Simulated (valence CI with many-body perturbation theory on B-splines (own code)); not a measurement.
**Og¹¹³⁺: electric-dipole lines**

Computed by valence CI with perturbative core correlation (CI+MBPT): three valence electrons over a frozen Dirac-Fock core [He], radial functions for each j: 11 s, 11 p, 9 d, 7 f, 5 g, 2 h, 1 i, with the one-electron correlation potential Σ1, the two-electron term Σ2, the three-electron term Σ3, Breit, model QED; selected CI, second order for the rest (own B-spline code, finite nucleus).

No measured spectrum was set against this ion. As an estimate, large intervals hold to a few tenths of a per cent, small ones and those within an open d or f shell to about a per cent. The start configuration was taken from a lighter ion of the sequence.

Lines 201 to 250 of 292 in falling wavelength, among levels below 52852 eV, chosen from the strongest by gf and those to the six lowest levels. Wavelengths and rates use the calculated energies. Electric multipoles are in the length gauge, E1 and E2 with the static RPA response of the core. Weak lines are less certain than strong ones. Lines between different terms over intervals too small for the method are left out, as are lines whose strength nearly cancels. The highest levels of a list are the least certain.

Levels are named by their leading jj configuration (3d3/2^4 stands for four electrons in 3d with j = 3/2), which in mixed levels can hold well under half, so a name can repeat and another be missing. Letters in brackets count levels of one name in rising energy.

```
λ vac (Å)                       Upper                       Lower   A (s⁻¹)  log gf  Branch %
   0.4633      (2s 2p1/2 3d5/2) J=3/2      (2s 2p1/2 2p3/2) J=5/2  1.03e+14   -1.88       0.9
   0.4632          (2s^2 3d5/2) J=5/2          (2s^2 2p3/2) J=3/2  1.08e+16    0.32      99.4
   0.4630  (2s 2p1/2 3d5/2) J=5/2 [b]  (2s 2p1/2 2p3/2) J=3/2 [a]  6.28e+14   -0.92       5.7
   0.4629      (2s 2p1/2 3d5/2) J=3/2  (2s 2p1/2 2p3/2) J=3/2 [a]  7.39e+14   -1.02       6.6
   0.4532       (2p1/2^2 3d5/2) J=5/2          (2s^2 2p3/2) J=3/2  3.37e+13   -2.21       0.3
   0.3766     (2s 2p1/2 4s) J=1/2 [a]  (2s 2p1/2 2p3/2) J=3/2 [b]  1.16e+14   -2.31       5.6
   0.3763         (2s 2p1/2 4s) J=3/2  (2s 2p1/2 2p3/2) J=3/2 [b]  1.47e+14   -1.90       6.8
   0.3760     (2s 2p1/2 4s) J=1/2 [b]  (2s 2p1/2 2p3/2) J=3/2 [b]  5.39e+14   -1.64      26.8
   0.3743     (2s 2p1/2 4s) J=1/2 [a]  (2s 2p1/2 2p3/2) J=3/2 [a]  8.34e+14   -1.46      40.0
   0.3743         (2s 2p1/2 4s) J=3/2      (2s 2p1/2 2p3/2) J=5/2  7.54e+14   -1.20      34.7
   0.3740             (2s^2 4s) J=1/2          (2s^2 2p3/2) J=3/2  9.89e+14   -1.38      45.3
   0.3740         (2s 2p1/2 4s) J=3/2  (2s 2p1/2 2p3/2) J=3/2 [a]  6.81e+13   -2.24       3.1
   0.3555  (2s 2p1/2 4d3/2) J=3/2 [a]  (2s 2p1/2 2p3/2) J=3/2 [b]  1.92e+14   -1.84       6.4
   0.3552      (2s 2p1/2 4d3/2) J=5/2  (2s 2p1/2 2p3/2) J=3/2 [b]  4.62e+13   -2.28       3.2
   0.3552  (2s 2p1/2 4d3/2) J=3/2 [b]  (2s 2p1/2 2p3/2) J=3/2 [b]  1.49e+14   -1.95       2.4
   0.3551      (2s 2p1/2 4d3/2) J=1/2  (2s 2p1/2 2p3/2) J=3/2 [b]  1.56e+14   -2.23       2.0
   0.3535  (2s 2p1/2 4d3/2) J=3/2 [a]  (2s 2p1/2 2p3/2) J=3/2 [a]  3.25e+14   -1.61      10.8
   0.3535      (2s 2p1/2 4d3/2) J=5/2      (2s 2p1/2 2p3/2) J=5/2  4.63e+14   -1.28      31.8
   0.3534  (2s 2p1/2 4d3/2) J=3/2 [b]      (2s 2p1/2 2p3/2) J=5/2  1.28e+14   -2.02       2.0
   0.3532      (2s 2p1/2 4d3/2) J=5/2  (2s 2p1/2 2p3/2) J=3/2 [a]  2.78e+13   -2.51       1.9
   0.3532          (2s^2 4d3/2) J=3/2          (2s^2 2p3/2) J=3/2  5.35e+14   -1.40       8.7
   0.3531  (2s 2p1/2 4d3/2) J=3/2 [b]  (2s 2p1/2 2p3/2) J=3/2 [a]  1.47e+14   -1.96       2.3
   0.3518  (2s 2p1/2 4d5/2) J=5/2 [a]  (2s 2p1/2 2p3/2) J=3/2 [b]  6.77e+14   -1.12      14.1
   0.3514      (2s 2p1/2 4d5/2) J=3/2  (2s 2p1/2 2p3/2) J=3/2 [b]  3.57e+14   -1.58      11.1
   0.3514  (2s 2p1/2 4d5/2) J=5/2 [b]  (2s 2p1/2 2p3/2) J=3/2 [b]  2.46e+15   -0.56      51.2
   0.3513       (2p1/2^2 4d5/2) J=5/2       (2p1/2^2 2p3/2) J=3/2  3.51e+15   -0.41      73.2
   0.3513       (2p1/2^2 4p3/2) J=3/2  (2s 2p1/2 2p3/2) J=3/2 [b]  2.48e+14   -1.74       9.5
   0.3498  (2s 2p1/2 4d5/2) J=5/2 [a]  (2s 2p1/2 2p3/2) J=3/2 [a]  2.88e+15   -0.50      60.2
   0.3498      (2s 2p1/2 4d5/2) J=7/2      (2s 2p1/2 2p3/2) J=5/2  3.56e+15   -0.28      75.2
   0.3497  (2s 2p1/2 4d5/2) J=5/2 [b]      (2s 2p1/2 2p3/2) J=5/2  5.47e+14   -1.22      11.4
   0.3495      (2s 2p1/2 4d5/2) J=3/2  (2s 2p1/2 2p3/2) J=3/2 [a]  1.44e+14   -1.98       4.5
   0.3494          (2s^2 4d5/2) J=5/2          (2s^2 2p3/2) J=3/2  3.58e+15   -0.41      75.1
   0.3494  (2s 2p1/2 4d5/2) J=5/2 [b]  (2s 2p1/2 2p3/2) J=3/2 [a]  5.36e+14   -1.23      11.1
   0.3493       (2p1/2^2 4p3/2) J=3/2  (2s 2p1/2 2p3/2) J=3/2 [a]  9.90e+13   -2.14       3.8
   0.3411          (2s^2 3p1/2) J=1/2          (2s 2p1/2^2) J=1/2  1.10e+14   -2.42      18.8
   0.3406     (2s 2p1/2 3s) J=1/2 [a]          (2s 2p1/2^2) J=1/2  3.48e+14   -1.92      10.7
   0.3404         (2s 2p1/2 3s) J=3/2          (2s 2p1/2^2) J=1/2  5.00e+14   -1.46      14.0
   0.3393     (2s 2p1/2 3s) J=1/2 [b]          (2s 2p1/2^2) J=1/2  2.78e+14   -2.02       9.3
   0.3390     (2s 2p3/2 3s) J=3/2 [a]  (2s 2p1/2 2p3/2) J=3/2 [b]  5.09e+13   -2.46       1.2
   0.3383             (2s^2 3s) J=1/2          (2s^2 2p1/2) J=1/2  4.10e+14   -1.85      12.0
   0.3380         (2s 2p3/2 3s) J=5/2      (2s 2p1/2 2p3/2) J=5/2  4.14e+14   -1.37      17.8
   0.3378         (2s 2p3/2 3s) J=5/2  (2s 2p1/2 2p3/2) J=3/2 [a]  3.37e+14   -1.46      14.5
   0.3377         (2s 2p3/2 3s) J=1/2  (2s 2p1/2 2p3/2) J=3/2 [b]  7.14e+14   -1.61      10.3
   0.3374     (2s 2p3/2 3s) J=3/2 [b]  (2s 2p1/2 2p3/2) J=3/2 [b]  1.68e+14   -1.94       4.0
   0.3374     (2s 2p3/2 3s) J=3/2 [a]      (2s 2p1/2 2p3/2) J=5/2  3.86e+14   -1.58       8.9
   0.3371     (2s 2p3/2 3s) J=3/2 [a]  (2s 2p1/2 2p3/2) J=3/2 [a]  6.42e+13   -2.36       1.5
   0.3362  (2s 2p1/2 3p1/2) J=1/2 [a]          (2s^2 2p1/2) J=1/2  1.91e+15   -1.19      97.2
   0.3361   (2p1/2 2p3/2 3p1/2) J=3/2      (2s 2p1/2 2p3/2) J=1/2  2.27e+15   -0.81      22.8
   0.3361      (2s 2p1/2 3p1/2) J=3/2          (2s^2 2p1/2) J=1/2  5.41e+15   -0.44      99.2
   0.3361   (2p1/2 2p3/2 3p1/2) J=5/2  (2s 2p1/2 2p3/2) J=3/2 [b]  3.88e+15   -0.40      39.1
```

**Question.** How does gf follow from A for the line at 0.4630 Å?

**Answer.** gf = 1.4992 × (2J+1)_upper × A / σ², with σ = 215990843 cm⁻¹ and 2J+1 = 6: gf = 0.121.

The calculation behind this needed 1.8 min on one thread of Arm Neoverse V1. The host was shared, so the time is rough.
